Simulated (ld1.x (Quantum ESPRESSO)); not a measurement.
Building the TM semilocal potential for Co (Z = 27) (LDA (PZ), scalar-relativistic).

* Element: cobalt
* Generator: ld1.x (Quantum ESPRESSO) 7.5
* Type: norm-conserving Troullier–Martins (semilocal form)
* Functional: LDA (PZ)
* Relativity: scalar-relativistic
* Frozen core: [Ne] 3s2
* Valence charge: 15
* Reference configuration: 3p6 3d7 4s1.75 4p0.25
* Partial waves: 3p (bound): rc 1.35 bohr; 3d (bound): rc 1.30 bohr; 4s (bound): rc 2.05 bohr
* Local potential: the s channel
* Core correction: a·sin(br)/r model core inside 1.15 bohr

Occupied shells without a wave of their own: 4p. They enter only through the test configuration that unscreens the potential, and ld1.x also counts them in the model core charge.

All-electron outer shells of the reference configuration (LDA (PZ), scalar-relativistic, ld1.x):

```csv
shell,level (eV),outermost node (bohr),outermost maximum (bohr)
2p,-769.93,–,0.17
3s,-102.36,0.31,0.67
3p,-66.01,0.28,0.68
3d,-8.94,–,0.66
4s,-6.00,0.96,2.29
4p,-1.65,1.05,3.17
```

Question: Estimate the cutoffs (Ry, on a coarse ladder) from which the occupation-weighted sum of valence levels, in a spherical-Bessel basis at the reference potential, stays within 10 and 1 mRy of its value at 400 Ry.

Answer: 140 Ry and 230 Ry.

Question: Which valence shell sets the plane-wave cutoff?

Answer: 3d: its level needs 140 Ry to come within 1 mRy, against 80 Ry for 3p.

Question: Tests: 3p6 3d7 4s2 4p0; 3p6 3d7 4s1 4p0; 3p6 3d7 4s0 4p0; 3p6 3d7 4s0 4p2; 3p6 3d8 4s1 4p0; 3p6 3d7 4s1.5 4p0; 3p6 3d6 4s0 4p0. Which has the largest error in its energy relative to the reference configuration, and how large is it?

Answer: 3p6 3d6 4s0 4p0, with -211 meV (all-electron minus pseudo) on +61.49 eV.

ld1.x takes every shell without a wave as core, so the model core holds the 4p electrons as well and exchange and correlation see them twice. This cancels in the reference configuration, but the file is broken for other ones, and its errors say nothing about a proper core correction.

Cost: the calculation behind this needed 2 s (wall time) on one thread (processor not recorded).
